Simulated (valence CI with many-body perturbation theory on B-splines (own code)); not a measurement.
# Th77+: calculated level list

Computed by configuration interaction combined with many-body perturbation theory (CI+MBPT): three valence electrons over a frozen Dirac-Fock core [Ne], radial functions for each j: 11 s, 11 p, 10 d, 8 f, 5 g, 2 h, with the one-electron correlation potential Σ1 (screened to all orders), the two-electron term Σ2, the three-electron term Σ3, Breit, model QED; selected single and double excitations, second order for the rest, scaled by the run's own slope (own B-spline code, finite nucleus).

No measured spectrum was set against this ion. As an estimate, large intervals hold to a few tenths of a per cent, small ones and those within an open d or f shell to about a per cent.

Levels 136 to 156 of 156, with energies above the lowest level, (3s^2 3p1/2) J=1/2. "Leading %" is the weight of the configuration and term that name the level; weights of strongly mixed levels are sums over their largest components and can fall short. In the jj column 3d3/2^4 stands for four electrons in 3d with j = 3/2.

```tsv
No.	Configuration	Term	J	E (Ry)	Leading %	g	Leading jj
136	3d3	2D	5/2	321.63	52	1.188	3d3/2^2 3d5/2 (99 %)
137	3d3	4F	7/2	332.58	72	1.126	3d3/2 3d5/2^2 (100 %)
138	3d3	4F	9/2	332.99	47	1.117	3d3/2 3d5/2^2 (100 %)
139	3d3	4P	3/2	333.76	40	1.082	3d3/2 3d5/2^2 (100 %)
140	3d3	2H	11/2	333.80	100	1.071	3d3/2 3d5/2^2 (100 %)
141	3d3	4P	5/2	334.06	46	1.319	3d3/2 3d5/2^2 (99 %)
142	3d3	2P	1/2	334.08	55	1.540	3d3/2 3d5/2^2 (100 %)
143	3d3	2F	7/2	334.95	74	1.066	3d3/2 3d5/2^2 (100 %)
144	3d3	2F	5/2	335.11	47	1.064	3d3/2 3d5/2^2 (99 %)
145	3d3	2D	3/2	337.39	85	0.836	3d3/2 3d5/2^2 (99 %)
146	3d3	2G	9/2	347.83	46	1.166	3d5/2^3 (100 %)
147	3d3	2P	3/2	349.44	46	1.161	3d5/2^3 (99 %)
148	3d3	2D	5/2	350.48	57	1.166	3d5/2^3 (99 %)
149	3s2 4s	2S	1/2	364.55	99	1.986	3s^2 4s (99 %)
150	3s2 4p	2P°	1/2	372.15	99	0.657	3s^2 4p1/2 (99 %)
151	3s 3p 4s	4P°	1/2	379.10	84	2.341	3s 3p1/2 4s (99 %)
152	3s 3p 4s	4P°	3/2	380.43	58	1.542	3s 3p1/2 4s (100 %)
153	3s 3p 4s	2P°	1/2	381.62	94	0.736	3s 3p1/2 4s (100 %)
154	3s 3p 4p	4D	1/2	386.12	71	0.287	3s 3p1/2 4p1/2 (100 %)
155	3s 3p 4p	4D	3/2	387.48	39	1.097	3s 3p1/2 4p1/2 (100 %)
156	3s 3p 4p	4P	1/2	389.06	45	1.913	3s 3p1/2 4p1/2 (100 %)
```

A run of the calculation behind this took 54 s of wall time on one thread of Arm Neoverse V2. The host was shared with other jobs, which can slow a run.
